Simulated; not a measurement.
Total energies of Au(NCMe)(OH) (C₂H₄AuNO) from the program at PBE-D4/def2-TZVP, gas phase (1 Eh = 27.2114 eV = 2625.5 kJ/mol). The reference geometry is relaxed at PBE0-D4/def2-SVP.

```xyz
9

Au   -0.662    0.350   -2.119
N    -0.133    0.100   -0.248
C     0.182   -0.058    0.851
C     0.575   -0.255    2.229
H    -0.113    0.285    2.896
H     1.595    0.123    2.389
H     0.546   -1.326    2.480
O    -1.258    0.662   -3.939
H    -0.732    0.120   -4.539
```

| state | geometry | energy (Eh) |
| --- | --- | --- |
| charge 0 singlet | reference | -344.23295 |
| charge 1 doublet | reference | -343.92612 |
| charge 1 doublet | relaxed at PBE0-D4/def2-SVP | -343.92668 |
| free Au atom (doublet) | – | -135.74600 |
| free N atom (quartet) | – | -54.53214 |
| free C atom (triplet) | – | -37.79597 |
| free H atom (doublet) | – | -0.49962 |
| free O atom (triplet) | – | -75.00967 |

In the def2 sets Au takes a core potential; there is no spin–orbit coupling.

Problem. Work out the vertical ionisation energy to the doublet.

Solution. E(charge 1 doublet) − E(charge 0 singlet) = -343.92612 − (-344.23295) = 0.30683 Eh = 8.35 eV. For comparison, −ε of the highest occupied level is 4.98 eV at this level, 3.37 eV less.

Problem. How much does the charge 1 doublet relax, and what is the adiabatic ionisation energy?

Solution. Relaxation: -343.92612 − (-343.92668) = 0.00056 Eh = 0.02 eV. Adiabatic ionisation energy: 0.30627 Eh = 8.33 eV, without zero-point energy. 

Problem. What is the binding energy per atom against free atoms?

Solution. Atoms: 1 × (-135.74600) + 1 × (-54.53214) + 2 × (-37.79597) + 4 × (-0.49962) + 1 × (-75.00967) = -342.87823 Eh. Binding: -342.87823 − (-344.23295) = 1.35472 Eh = 36.86 eV, or 4.10 eV for each of 9 atoms (no zero-point energy, no counterpoise term).

Time and hardware: 3 timed runs behind this (PBE-D4/def2-TZVP single point; inputs of 9 atoms) took 3.4 to 5.5 s of wall time each, on 2 threads of Arm Neoverse V1. Launch command: `dft run in.yaml --threads 2 --pin off --events-out ev --progress --plain --max-ram 4352MiB`. The hosts were shared, and the program was a development build.
